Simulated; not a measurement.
Results of a calculation; reference values are marked as such.
Np, 93 electrons, occupied as [Rn] 5f4 6d1 7s2.

Code: a radial shooting solver on a logarithmic mesh with Libxc functionals. Model: Dirac Kohn-Sham, LB94 model potential, spin-unpolarised, spherical densities, finite nucleus; open shells fill j = l - 1/2 first; Fermi nuclear charge, rms radius 5.7436 fm.

Energy parts (hartree):
part                   energy
kinetic            35595.3880
electron-nucleus  -74747.6411
Hartree            10781.3712
(The LB94 potential has no energy functional, so no total or exchange-correlation energy is given.)

Orbitals (lengths in bohr, moments of r in powers of bohr; r(90%) holds 90 % of the orbital's charge):
| orbital | occ. | eigenvalue (hartree) | r(90%) |
|---|---|---|---|
| 1s1/2 | 2 | -4376.707 | 0.0249 |
| 2s1/2 | 2 | -821.7153 | 0.0879 |
| 2p1/2 | 2 | -794.1513 | 0.0760 |
| 2p3/2 | 4 | -644.6637 | 0.0898 |
| 3s1/2 | 2 | -208.5651 | 0.214 |
| 3p1/2 | 2 | -195.6776 | 0.205 |
| 3p3/2 | 4 | -161.1714 | 0.231 |
| 3d3/2 | 4 | -140.3088 | 0.207 |
| 3d5/2 | 6 | -133.3400 | 0.214 |
| 4s1/2 | 2 | -53.64008 | 0.451 |
| 4p1/2 | 2 | -47.76631 | 0.453 |
| 4p3/2 | 4 | -38.77665 | 0.504 |
| 4d3/2 | 4 | -29.28014 | 0.511 |
| 4d5/2 | 6 | -27.62810 | 0.526 |
| 4f5/2 | 6 | -15.15683 | 0.532 |
| 4f7/2 | 8 | -14.71916 | 0.540 |
| 5s1/2 | 2 | -12.12557 | 0.921 |
| 5p1/2 | 2 | -9.81215 | 0.963 |
| 5p3/2 | 4 | -7.61523 | 1.08 |
| 5d3/2 | 4 | -4.20229 | 1.23 |
| 5d5/2 | 6 | -3.87713 | 1.27 |
| 5f5/2 | 4 | -0.33752 | 2.19 |
| 5f7/2 | 0 | -0.30041 | 2.28 |
| 6s1/2 | 2 | -1.99156 | 2.03 |
| 6p1/2 | 2 | -1.31007 | 2.30 |
| 6p3/2 | 4 | -0.94350 | 2.66 |
| 6d3/2 | 1 | -0.22410 | 4.51 |
| 6d5/2 | 0 | -0.20170 | 4.83 |
| 7s1/2 | 2 | -0.27209 | 5.59 |

The highest occupied level is 6d3/2 at -6.098 eV. The configuration is held as typed, so some empty levels lie below it. The electron density at the nucleus is 6.763e+06 e/bohr^3. The density falls to 0.001 e/bohr^3 at r = 5.17 bohr.

Run time: the calculation behind this took 6.9 s of wall time on one thread (processor not recorded).
